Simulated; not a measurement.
Energy profile

The step: SiNH₅O ([NH2][SiH2][OH]) + CH₄ → CH₇NSi ([CH3][SiH2][NH2]) + H₂O; bonds formed: Si1–C7, O2–H6; bonds broken: Si1–O2, H6–C7 (atoms numbered as in the saddle structure below).

Si1  (-0.121, -0.708, -0.004)
O2  (-1.344, 0.660, 0.505)
H3  (1.145, -1.320, -0.535)
H4  (-1.195, -1.412, -0.745)
N5  (0.232, -1.021, 1.649)
H6  (-0.568, 1.017, -0.376)
C7  (0.449, 0.942, -1.305)
H8  (-1.090, 1.088, 1.329)
H9  (0.986, -1.647, 1.877)
H10  (-0.440, -0.943, 2.395)
H11  (0.029, 1.913, -1.606)
H12  (1.476, 1.114, -0.985)
H13  (0.440, 0.316, -2.199)
(Å)

Electronic energies by CCSD(T) at an estimated basis limit (MP2 extrapolated from triple and quadruple zeta, plus CCSD(T) − MP2 in triple zeta), on PBE0-D4/def2-TZVP structures; CH9NOSi, closed shell; no counterpoise correction. Basis: def2-TZVPP and def2-QZVPP; cores frozen in the correlated methods. Extrapolation: Hartree–Fock as exp(−7.88 √X), correlation as X^−2.97.

Give the profile in kcal/mol, counted from the separated reactants. (An estimate is asked for; the value comes from the calculation.)

The calculation gives:
```json
{"point": "separated: SiNH5O (linked as [NH2][SiH2][OH]; Si1, O2, H3, H4, N5, H8, H9, H10; singlet) + CH4 (H6, C7, H11, H12, H13; singlet)", "kcal/mol": "0.00"}
{"point": "start structure", "kcal/mol": "-0.98"}
{"point": "saddle", "kcal/mol": "67.46"}
{"point": "end structure", "kcal/mol": "20.47"}
{"point": "separated: CH7NSi (linked as [CH3][SiH2][NH2]; Si1, H3, H4, N5, C7, H9, H10, H11, H12, H13; singlet) + H2O (O2, H6, H8; singlet)", "kcal/mol": "26.41"}
```

No T1 diagnostic of these runs exceeds 0.011. The start structure is not quite a true minimum (one mode of 26i cm⁻¹).

For scale, one of the runs: CCSD(T)/def2-TZVPP, 261 basis functions, launched by `dft run in.yaml --threads 4 --pin off --events-out ev --progress --plain --max-ram 9574MiB`. Time: 3 min of wall clock on 4 CPU threads of an Intel Xeon; the host was shared. Peak host memory: 6.3 GiB.
